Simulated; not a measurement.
Results at the PBE0-D4/def2-TZVP geometry: size of the dipole moment (ωB97M-V/def2-TZVPP) 1.22 D; HOMO–LUMO gap (PBE0/def2-TZVPP) 6.78 eV; HOMO energy (B3LYP/def2-TZVPP) -7.84 eV.

Each molecule was computed in one conformer, which needn't be the lowest.

Which molecule gave them?
A. `OC1[SiH2]C1(F)F`
B. `[CH3][SnH]([AlH2])[SiH3]`
C. `CSBO`
D. `BSCO`

D. The others give `[CH3][SnH]([AlH2])[SiH3]`: 0.82, 4.82, -6.82; `CSBO`: 2.18, 7.19, -6.88; `OC1[SiH2]C1(F)F`: 2.11, 6.67, -6.97.

B3LYP here is the variant with VWN-RPA as its local correlation; programs differ in this.

Wall-clock times of runs on species here: PBE0-D4/def2-TZVP vibrational analysis (3 runs), 1.7 to 3.9 min each. They ran on 2 to 4 threads of Arm Neoverse V1 or Arm Neoverse V2 (where recorded). Some shared hosts; development build.
